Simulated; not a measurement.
The numbers below are computed, except where a source is named.
Task: The mean radii <r> (bohr) of the occupied orbitals of an atom or ion are listed with their occupations. Code: a radial shooting solver on a logarithmic mesh with Libxc functionals. Model: Dirac Kohn-Sham, BLYP, spin-unpolarised, spherical densities, point nucleus.

orbital     occ.      <r>
1s1/2          2  0.01320
2s1/2          2  0.05462
2p1/2          2  0.04412
2p3/2          4  0.05463
3s1/2          2   0.1424
3p1/2          2   0.1336
3p3/2          4   0.1525
3d3/2          4   0.1313
3d5/2          6   0.1369
4s1/2          2   0.3089
4p1/2          2   0.3069
4p3/2          4   0.3440
4d3/2          4   0.3398
4d5/2          6   0.3508
4f5/2          6   0.3380
4f7/2          8   0.3433
5s1/2          2   0.6395
5p1/2          2   0.6638
5p3/2          4   0.7436
5d3/2          4   0.8281
5d5/2          6   0.8563
6s1/2          2    1.419
6p1/2          2    1.594
6p3/2          4    1.859
7s1/2          2    4.121
5f5/2    2.57143    1.416
5f7/2    3.42857    1.495

Name the element and its charge. Open shells, if any, are shared by 2j + 1.

Result: Z = 94, plutonium, charge 0: Pu in [Rn] 5f6 7s2. The 1s radius gives Z: for a bare nucleus <r> = (2 gamma + 1)/(2Z) with gamma = sqrt(1 - (Z/c)^2), 0.01306 bohr for Z = 94, and screening makes it slightly larger (0.01320 here). The occupations add up to 94, and the charge is Z minus that.

Run time: the calculation behind this took 0.22 s of wall time on one thread (processor not recorded).
